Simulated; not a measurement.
Cm2+, configuration [Rn] 5f7.5 6d0.5 (fractional occupations, a model configuration). Calculated with a radial shooting solver on a logarithmic mesh with Libxc functionals: Dirac Kohn-Sham, PBE, spin-unpolarised, spherical densities, point nucleus; open shells are shared between the two j in proportion to 2j + 1.

Unscreened Slater integrals over Kohn-Sham orbitals (eV). Large and small components are both included.

\begin{tabular}{lr}
integral & value \\ \hline
F0(6d5/2,6d5/2) & 9.0120 \\
F2(6d5/2,6d5/2) & 4.7568 \\
F4(6d5/2,6d5/2) & 3.1473 \\
F0(6d5/2,6d3/2) & 9.2204 \\
F2(6d5/2,6d3/2) & 4.8559 \\
G2(6d5/2,6d3/2) & 4.8448 \\
G4(6d5/2,6d3/2) & 3.2066 \\
F0(6d5/2,5f7/2) & 11.169 \\
F2(6d5/2,5f7/2) & 3.5687 \\
F4(6d5/2,5f7/2) & 1.8855 \\
G1(6d5/2,5f7/2) & 2.1450 \\
G3(6d5/2,5f7/2) & 1.5690 \\
G5(6d5/2,5f7/2) & 1.1700 \\
F0(6d5/2,5f5/2) & 11.219 \\
F2(6d5/2,5f5/2) & 3.4802 \\
F4(6d5/2,5f5/2) & 1.8120 \\
G1(6d5/2,5f5/2) & 1.9658 \\
G3(6d5/2,5f5/2) & 1.4634 \\
G5(6d5/2,5f5/2) & 1.0978 \\
F0(6d3/2,6d3/2) & 9.4475 \\
F2(6d3/2,6d3/2) & 4.9827 \\
F0(6d3/2,5f7/2) & 11.637 \\
F2(6d3/2,5f7/2) & 3.8917 \\
G3(6d3/2,5f7/2) & 1.7959 \\
G5(6d3/2,5f7/2) & 1.3329 \\
F0(6d3/2,5f5/2) & 11.693 \\
F2(6d3/2,5f5/2) & 3.8026 \\
G1(6d3/2,5f5/2) & 2.2992 \\
G3(6d3/2,5f5/2) & 1.6828 \\
F0(5f7/2,5f7/2) & 19.703 \\
F2(5f7/2,5f7/2) & 9.6202 \\
F4(5f7/2,5f7/2) & 6.2242 \\
F6(5f7/2,5f7/2) & 4.5491 \\
F0(5f7/2,5f5/2) & 20.004 \\
F2(5f7/2,5f5/2) & 9.7809 \\
F4(5f7/2,5f5/2) & 6.3337 \\
G2(5f7/2,5f5/2) & 9.7677 \\
G4(5f7/2,5f5/2) & 6.3268 \\
G6(5f7/2,5f5/2) & 4.6266 \\
F0(5f5/2,5f5/2) & 20.319 \\
F2(5f5/2,5f5/2) & 9.9567 \\
F4(5f5/2,5f5/2) & 6.4552 \\
\end{tabular}

Time and hardware: the calculation behind this needed 0.34 s of wall time on one thread (processor not recorded).
